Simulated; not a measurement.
A geometry optimisation was started from the structure below. TiF4 (intended: bonds Ti1–F2, Ti1–F3, Ti1–F4, Ti1–F5), positions of Ti1 and F5 exchanged.

```xyz
5

Ti    -0.8281     1.1375     0.9393
F      1.1018     0.7955    -1.0076
F      0.8324    -1.0691     1.0129
F     -1.1061    -0.8639    -0.9446
F      0.0000     0.0000     0.0000
```
Charge 0, spin multiplicity 3.

**Question.** Where does a relaxation with B3LYP (VWN5)/def2-TZVP, unrestricted as run take it?

**Answer.** After 26 energy evaluations the energy has fallen by 1403.4 kJ/mol and the intended bonds are there. Against the start: Newly counted as bonds: Ti1–F2 (2.76 → 1.78 Å), Ti1–F3 (2.76 → 1.97 Å), Ti1–F4 (2.76 → 1.78 Å). The end point (C2v): minimum.

Final geometry:
Distances (Å): Ti1–F2 1.777, Ti1–F3 1.971, Ti1–F4 1.777, Ti1–F5 1.971; angles (°): F2–Ti1–F3 114.9, F2–Ti1–F4 121.8, F2–Ti1–F5 114.9, F3–Ti1–F4 115.0, F3–Ti1–F5 59.8, F4–Ti1–F5 114.9.

At the end point <S²> = 2.01. The multiplicity was held at 3, which is an excited state: ground-state TiF4 (d0) is a tetrahedral closed-shell singlet, not run here. The C2v shape, with F3 and F5 drawn close together, belongs to the triplet. Bonds are judged by distance (1.2 times the sum of covalent radii, 1.32 for bridging hydrogen, 1.5 where pieces are held stiffly; atoms across a flat four-ring of two O, N, S or halogen bridges, and doubly bridged s-block atoms, are not joined).
